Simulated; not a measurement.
Values are calculated unless marked as measured or tabulated.
All-electron atom: Rn II in [Hg] 6p5. Level of theory: scalar-relativistic Kohn-Sham, OLYP, spin-polarised, spherical densities, point nucleus; open shells are filled with parallel spins first (spin-orbit coupling, left out, can overturn this in heavy ions) (a radial shooting solver on a logarithmic mesh with Libxc functionals).

Radial electron density D(r) = 4 pi r^2 rho(r):

```
   r/bohr * D(r) (the largest magnitude, 166, reaches the edge; | marks zero)
0.0006835 |  *
0.0008021 |   *
0.0009488 |    *
 0.001113 |     *
 0.001307 |       *
 0.001533 |        *
 0.001814 |          *
 0.002129 |             *
 0.002498 |                *
 0.002931 |                   *
  0.00344 |                      *
 0.004069 |                          *
 0.004775 |                              *
 0.005604 |                                 *
 0.006576 |                                    *
 0.007779 |                                      *
 0.009129 |                                       *
  0.01071 |                                       *
  0.01257 |                                      *
  0.01475 |                                    *
  0.01745 |                                   *
  0.02048 |                                   *
  0.02403 |                                     *
   0.0282 |                                         *
  0.03336 |                                               *
  0.03915 |                                                    *
  0.04595 |                                                      *
  0.05392 |                                                    *
  0.06327 |                                                *
  0.07485 |                                           *
  0.08784 |                                           *
   0.1031 |                                              *
    0.121 |                                                   *
   0.1431 |                                                  *
   0.1679 |                                          *
   0.1971 |                                 *
   0.2312 |                             *
   0.2714 |                                *
    0.321 |                                   *
   0.3767 |                                *
   0.4421 |                        *
   0.5188 |                *
   0.6137 |           *
   0.7202 |          *
   0.8451 |        *
   0.9918 |      *
    1.164 |    *
    1.377 |  *
    1.616 | *
    1.896 | *
    2.225 |*
    2.632 |*
    3.089 *
    3.625 *
    4.253 *
    4.991 *
    5.905 *
    6.929 *
    8.131 *
```

D(r) has 4 maxima, at r = 0.00973, 0.0467, 0.129, 0.326 bohr, and minima at 0.0192, 0.0824, 0.231 bohr, inside which lie 1.86, 10.92, 30.01 electrons.

The run behind this took 0.46 s (wall time) on one thread (processor not recorded).
